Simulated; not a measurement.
**Two structures, one formula**

The two ends of one reaction step of C4H12Cl3GaSi, singlet (PBE0-D4/def2-TZVP).

A:

```xyz
21
angstrom
Ga 0.1473 -1.8168 2.9802
C 0.0415 -0.5179 0.8472
Cl -1.6602 -2.9333 2.7502
Cl 0.1424 -0.1703 4.3424
Si -0.0386 0.4752 -0.7797
Cl 1.9994 -2.8252 2.6344
C -0.0737 2.2886 -0.3356
C -1.5962 -0.0309 -1.6767
C 1.4827 0.0534 -1.7769
H -0.8583 -0.2551 1.4116
H 0.9592 -0.2035 1.3534
H 0.0624 -1.5739 0.5617
H -0.1200 2.9059 -1.2370
H 0.8209 2.5788 0.2211
H -0.9446 2.5307 0.2789
H -2.4862 0.1825 -1.0792
H -1.6912 0.5115 -2.6213
H -1.5939 -1.0997 -1.9053
H 1.4869 0.5996 -2.7241
H 1.5233 -1.0142 -2.0079
H 2.3967 0.3149 -1.2376
```

B:

Ga1  (-0.378, -1.621, 2.191)
C2  (-2.073, -0.733, 2.565)
Cl3  (-0.222, -2.974, 0.495)
Cl4  (1.044, -2.081, 3.745)
Si5  (0.667, 0.592, -0.873)
Cl6  (0.956, 0.396, 1.237)
C7  (1.159, 2.353, -1.208)
C8  (-1.131, 0.281, -1.201)
C9  (1.801, -0.640, -1.663)
H10  (-1.911, 0.123, 3.221)
H11  (-2.747, -1.433, 3.063)
H12  (-2.540, -0.398, 1.638)
H13  (1.064, 2.564, -2.278)
H14  (2.196, 2.536, -0.918)
H15  (0.521, 3.053, -0.666)
H16  (-1.763, 0.966, -0.632)
H17  (-1.336, 0.439, -2.265)
H18  (-1.404, -0.746, -0.953)
H19  (1.715, -0.577, -2.752)
H20  (1.542, -1.654, -1.353)
H21  (2.841, -0.446, -1.391)
(Å)

Basis: def2-TZVPP; cores frozen in the correlated methods. Filled d shells of the heavier atoms are correlated. The def2 sets are not built for correlating such inner shells, so the correlated values are less sure here. B3LYP uses VWN-RPA correlation.

Problem. Which structure is lower at CCSD(T), and by how much? (An estimate is asked for; the value comes from the calculation.)

Solution. The calculation gives: B, by 27.9 kJ/mol (electronic energy, against the other). By their contacts, A is a complex of GaCl₃ ([Cl][Ga]([Cl])[Cl]) + C₄H₁₂Si (C[Si](C)(C)C) and B is C₄H₁₂Cl₃GaSi ([CH3][Si]([CH3])([CH3])[Cl][Ga]([CH3])([Cl])[Cl]).

All methods give the same order:

```tsv
method	E(B) − E(A) (kJ/mol)
SPW92	-36.0
PBE-D4	-35.8
BLYP-D4	-42.9
r2SCAN-D4	-29.6
B97M-V	-32.4
PBE0-D4	-32.4
B3LYP-D4	-40.0
r2SCAN0-D4	-28.6
BHLYP-D4	-37.9
CAM-B3LYP-D4	-37.6
wB97X-V	-33.8
wB97M-V	-34.6
B2PLYP	-30.1
PBE-QIDH	-26.4
RPA on PBE	-28.6
HF	-19.2
MP2	-31.8
CCSD	-26.8
CCSD(T)	-27.9
```

T1 diagnostic: at most 0.011.

Labels in which every atom is bracketed show which atoms are joined, not bond orders.

For scale, one of the runs: CCSD(T)/def2-TZVPP, 508 basis functions, launched by `dft run in.yaml --threads 11 --pin off --events-out ev --progress --plain --max-ram 120832MiB --backend cuda --devices 0, --max-vram 75GiB`. Hardware: 11 CPU threads of an AMD EPYC 7R13 and one NVIDIA H100, shared host. Wall time 41 s; peak host memory 1.4 GiB.
